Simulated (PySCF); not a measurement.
# Removing the step error of a finite difference

System: H2BFOSe (SMILES OB(F)[SeH]), singlet, at a GFN2-xTB geometry. Level: B3LYP/6-31G, polarisability (PySCF). Sums are taken with unrounded values, so a last digit can differ.

Second differences of the energy in a field along z gave a polarisability along z of 26.501 bohr³ at step 0.02 and 26.665 bohr³ at step 0.05 (atomic units).

Extrapolate to zero step.

The leading error of a symmetric difference goes as h², so A(h) = A0 + c h². Then c = (26.665 - (26.501))/(0.05² - 0.02²) = 78.1 (atomic units) and A0 = 26.501 - c × 0.02² = 26.470 bohr³. The analytic value from the same program and level is 26.470 bohr³: the smaller step missed it by 0.031, the extrapolation by 0.000.
